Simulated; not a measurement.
Reactions of C$_{4}$H$_{5}$F, SMILES `C=CC(=C)F`.

Isolated molecules relaxed with PBE0-D4/def2-TZVP; ΔE leaves out vibrations. CBS: MP2 limit from def2 TZ/QZ plus the TZ coupled-cluster correction, frozen cores. This one scheme is used for every species. DFT in def2-TZVPP. B3LYP here is the variant with VWN-RPA as its local correlation; programs differ in this. def2 core potentials past Kr. For In outer-core shells are correlated without core-valence functions, which leaves a few kJ/mol of doubt a bond. Each species was taken in one conformer, which may not be the lowest.

```json
{"reaction": "`C=CC(=C)F` → `CC1(F)C=C1`", "CCSD(T)/CBS(def2) (kcal/mol)": "27.7"}
{"reaction": "`C=CC(=C)F` + `[SiH3]S` → `C=C(F)S[SiH3]` + `C=C`", "CCSD(T)/CBS(def2) (kcal/mol)": "10.6"}
{"reaction": "`C=CC(=C)F` → `CC1=C(F)C1`", "CCSD(T)/CBS(def2) (kcal/mol)": "38.4"}
{"reaction": "`C=CC(=C)F` + `[InH3]` → `C=[C](F)[InH2]` + `C=C`", "CCSD(T)/CBS(def2) (kcal/mol)": "?"}
{"reaction": "`C=CC(=C)F` + `BN(C)[SiH3]` → `BN([SiH3])CC=C` + `C=CF`", "CCSD(T)/CBS(def2) (kcal/mol)": "6.1"}
{"reaction": "`C=CC(=C)F` + `OB(O)Cl` → `C=COB(O)Cl` + `C=CF`", "CCSD(T)/CBS(def2) (kcal/mol)": "16.6"}
{"reaction": "`C=CC(=C)F` → `FCC1=CC1`", "CCSD(T)/CBS(def2) (kcal/mol)": "?"}
```

(1) Fill in the missing values. (Estimate.)

Largest T1 diagnostic: 0.014, for `[InH3]`.

Answers

(1) The program gave: `C=CC(=C)F` + `[InH3]` → `C=[C](F)[InH2]` + `C=C`: +2.2 kcal/mol; `C=CC(=C)F` → `FCC1=CC1`: +37.2 kcal/mol.

Wall-clock times of runs on species here (4 to 16 atoms): PBE0-D4/def2-TZVPP single point (14 runs), 0.5 to 10 s each; PBE0-D4/def2-TZVP relaxation (14 runs), 2.9 to 73 s each; CCSD(T)/def2-TZVPP single point (14 runs), 2.7 s to 11 min each; PBE0-D4/def2-TZVP vibrational analysis (12 runs), 12 s to 4 min each. They ran on 2 to 4 threads of various AMD EPYC and Arm Neoverse processors (where recorded). Some hosts were shared with other jobs. The program was a development build.
